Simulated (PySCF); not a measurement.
Identify the unknown among the candidates.

All candidates are C5H9BO2.

- UV, strongest line: among the 10 lowest singlet transitions: S8 at 7.14 eV (174 nm, f = 0.433) [TDDFT B3LYP/def2-SVPD]
- 13C NMR: chemical shifts (computed TMS as zero) by class: 237.6 (1 C), 78.4 (1 C), 72.4 (1 C), 52.7 (2 C) ppm [GIAO B3LYP/pcSseg-1]
- Couplings: largest of the computed one-bond spin–spin couplings (means over like bonds): 13C–1H +180.1 (×2), 13C–1H +158.1, 13C–1H +147.6 (×6), 13C–13C +108.0, 13C–13C +96.6, 13C–11B +94.7, 17O–13C +17.4 (×2), 17O–11B -14.1 (×2) Hz [B3LYP/pcJ-1, spin–dipole term left out for some pairs]
- NMR, other nuclei: isotropic shieldings of nuclei other than C and H, by class: 72 (1 B), 231 (2 O) ppm [GIAO B3LYP/pcSseg-1]
- Dipole: 1.17 D [B3LYP/def2-SVPD]
- Triplet: lowest triplet excitation (Tamm–Dancoff): 4.22 eV [TDA B3LYP/def2-SVPD]
- Rotational structure: rotational constants A, B, C: 2.652, 1.390, 0.929 GHz [PBE0-D3(BJ)/def2-SVP]
- UV, first state: lowest singlet excitation: 4.99 eV (248 nm, f = 0.000) [TDDFT B3LYP/def2-SVPD]
- Valence photoelectron: vertical ionisation energy: 9.33 eV [ΔSCF B3LYP/def2-SVPD]

The electronic properties come from PySCF, for the isolated species, density fitting. Levels stand in brackets. Geometry: PBE0-D3(BJ)/def2-SVP, one conformer, isolated molecule. NMR classes are plain means over equivalent atoms (diastereotopic ones count apart unless rotation or inversion swaps them), as if these changed places fast.

Task: Which candidate is it?
A. `CCC1=CC=[O+][BH2-]O1`
B. `C#C[C@@H](CC)B(O)O`
C. `C=CC/C=C/B(O)O`
D. `C=C=CB(OC)OC`

Result: D. It is `C=C=CB(OC)OC`. Numbering: `[CH2:1]=[C:2]=[CH:3][B:4]([O:5][CH3:6])[O:7][CH3:8]`. 5 carbons fall into 4 classes; from least to most shielded: central carbon of cumulated double bonds [C2] (237.6 ppm), outer carbon of cumulated double bonds [C3] (78.4 ppm), outer carbon of cumulated double bonds [C1] (72.4 ppm), methoxy carbon [C6/C8] (52.7 ppm, 2 C, up to 2.1 ppm apart in this geometry). The other shieldings belong to: 72 ppm, three-coordinate boron [B4]; 231 ppm, boron-bound oxygen [O5/O7]. The couplings run between: +180.1 Hz, outer carbon of cumulated double bonds [C1] and its hydrogen (with 1 like pair); +158.1 Hz, outer carbon of cumulated double bonds [C3] and its hydrogen; +147.6 Hz, methoxy carbon [C6] and its hydrogen (with 5 like pairs); +108.0 Hz, outer carbon of cumulated double bonds [C1] and central carbon of cumulated double bonds [C2]; +96.6 Hz, central carbon of cumulated double bonds [C2] and outer carbon of cumulated double bonds [C3]; +94.7 Hz, outer carbon of cumulated double bonds [C3] and three-coordinate boron [B4]; +17.4 Hz, boron-bound oxygen [O5] and methoxy carbon [C6] (with 1 like pair); -14.1 Hz, boron-bound oxygen [O5] and three-coordinate boron [B4] (with 1 like pair). S1 is mainly HOMO→LUMO (weight 0.99); the largest Löwdin shares of the orbital it empties are 0.39 on an outer carbon of cumulated double bonds, 0.31 on the central carbon of cumulated double bonds, 0.10 on an outer carbon of cumulated double bonds and 0.04 on the three-coordinate boron, of the orbital it fills 0.28 on the central carbon of cumulated double bonds, 0.21 on an outer carbon of cumulated double bonds, 0.15 on the three-coordinate boron and 0.10 on an outer carbon of cumulated double bonds. By its constants the optimised geometry is an asymmetric top.

The others, at the same levels:
- `CCC1=CC=[O+][BH2-]O1` fails: it has 5 carbon classes against 4; its computed 13C shifts are 202.2 (1 C), 183.7 (1 C), 105.7 (1 C), 33.9 (1 C), 8.3 (1 C) ppm, lowest singlet excitation is 3.68 eV (337 nm, f = 0.032) (against 4.99 eV) and vertical ionisation energy is 8.95 eV (against 9.33 eV).
- `C=CC/C=C/B(O)O` fails: it has 5 carbon classes against 4; its computed 13C shifts are 162.8 (1 C), 145.6 (1 C), 126.7 (1 C), 121.7 (1 C), 49.3 (1 C) ppm, lowest singlet excitation is 5.62 eV (221 nm, f = 0.035) (against 4.99 eV) and lowest triplet excitation (Tamm–Dancoff) is 4.00 eV (against 4.22 eV).
- `C#C[C@@H](CC)B(O)O` fails: it has 5 carbon classes against 4; its computed 13C shifts are 92.4 (1 C), 72.4 (1 C), 30.2 (1 C), 21.1 (1 C), 15.7 (1 C) ppm, lowest singlet excitation is 6.48 eV (191 nm, f = 0.001) (against 4.99 eV) and vertical ionisation energy is 9.80 eV (against 9.33 eV).

Each candidate is one conformer, not necessarily the lowest. The conformers computed, where there is a choice (atom-mapped SMILES and torsion angles):
- `[CH2:1]=[C:2]=[CH:3][B:4]([O:5][CH3:6])[O:7][CH3:8]`: C2–C3–B4–O5 -179°, C3–B4–O5–C6 0°, C3–B4–O7–C8 -179°
- `[CH3:1][CH2:2][C:3]1=[CH:4][CH:5]=[O+:6][BH2-:7][O:8]1`: C1–C2–C3–C4 167°
- `[CH:1]#[C:2][C@@H:3]([CH2:4][CH3:5])[B:6]([OH:7])[OH:8]`: C2–C3–C4–C5 -168°, C2–C3–B6–O7 -10°, H–O7–B6–C3 2°, H–O8–B6–C3 179°

The conformers of `C=CC/C=C/B(O)O` aren't listed.

Wall time of the runs with 17 atoms in the input: B3LYP/pcSseg-1 NMR shielding (4 runs), 18 to 41 s each; B3LYP/pcJ-1 indirect spin-spin coupling, 2.7 min; TDDFT B3LYP/def2-SVPD (4 runs), 1.9 to 8.1 min each; PBE0-D3(BJ)/def2-SVP geometry optimisation, 3.3 min. They ran on one thread of Arm Neoverse N1 or Arm Neoverse V2. This isn't a like-for-like benchmark. The hosts were shared with other jobs, which can slow a run.
